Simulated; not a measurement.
Values are calculated unless marked as measured or tabulated.
Ionisation ladder of rhodium, from Rh XXIII to Rh XLIV. Each ion is in the ground configuration listed by NIST, and IE = E(next ion) - E(this ion). Code: a radial shooting solver on a logarithmic mesh with Libxc functionals. Model: Dirac Kohn-Sham, relativistic LDA (MacDonald-Vosko exchange, VWN5 correlation), spin-unpolarised, spherical densities, finite nucleus; open shells fill j = l - 1/2 first; Fermi nuclear charge, rms radius 4.4945 fm.

species,configuration,E (hartree),"IE, Delta-SCF (eV)","IE, NIST (eV)",kind,error (eV)
Rh XXIII,[Ar] 3d5,-4504.99584,1055.9,1061,theory,-5.1
Rh XXIV,[Ar] 3d4,-4466.19089,1130.7,1131,theory,-0.3
Rh XXV,[Ar] 3d3,-4424.63940,1200.7,1202,theory,-1.3
Rh XXVI,[Ar] 3d2,-4380.51395,1272.2,1274,theory,-1.8
Rh XXVII,[Ar] 3d1,-4333.75987,1345.2,1344,theory,+1.2
Rh XXVIII,[Ar],-4284.32377,1545.7,1544,semi-emp.,+1.7
Rh XXIX,[Ne] 3s2 3p5,-4227.52131,1612.0,1605,semi-emp.,+7.1
Rh XXX,[Ne] 3s2 3p4,-4168.28056,1679.0,1678,semi-emp.,+1.4
Rh XXXI,[Ne] 3s2 3p3,-4106.57696,1746.6,1763,semi-emp.,-16.4
Rh XXXII,[Ne] 3s2 3p2,-4042.38884,1851.3,1851,semi-emp.,+0.3
Rh XXXIII,[Ne] 3s2 3p1,-3974.35566,1921.1,1903,semi-emp.,+18.1
Rh XXXIV,[Ne] 3s2,-3903.75513,2063.3,2063,semi-emp.,+0.3
Rh XXXV,[Ne] 3s1,-3827.93014,2126.7,2129.2,semi-emp.,-2.6
Rh XXXVI,[Ne],-3749.77685,5010.8,5018,semi-emp.,-7.2
Rh XXXVII,[He] 2s2 2p5,-3565.63381,5201.7,5203,semi-emp.,-1.3
Rh XXXVIII,[He] 2s2 2p4,-3374.47357,5394.8,5406,semi-emp.,-11.2
Rh XXXIX,[He] 2s2 2p3,-3176.21762,5589.7,5600,semi-emp.,-10.3
Rh XL,[He] 2s2 2p2,-2970.79823,5953.9,5940,semi-emp.,+13.9
Rh XLI,[He] 2s2 2p1,-2751.99568,6158.4,6161,semi-emp.,-2.6
Rh XLII,[He] 2s2,-2525.67800,6443.7,6444,semi-emp.,-0.3
Rh XLIII,[He] 2s1,-2288.87707,6602.4,6623.3,theory,-20.8
Rh XLIV,[He],-2046.24181,27493,27487.0,theory,+6.1

Reference values: NIST Atomic Spectra Database (exp. = measured, semi-emp. = semi-empirical, theory = theoretical value adopted there). Errors are taken from the NIST values before rounding. The ionisation energy per charge of the ion left behind rises most, in proportion, at Rh XLIV ([He]), from 153.55 to 624.84 eV. Against the entries that are not theoretical the mean signed error is 0.0 % and the largest +1.0 %. Spin polarisation and multiplet splitting are left out, so open shells lie too high by an amount that depends on their filling.

Beside tabulated values, note that spin-unpolarised runs miss the spin-polarisation part of the exchange energy of open shells.

Run times: 23 timed runs behind this needed 0.01 to 0.08 s of wall time each (median 0.05 s), on one thread (processor not recorded).
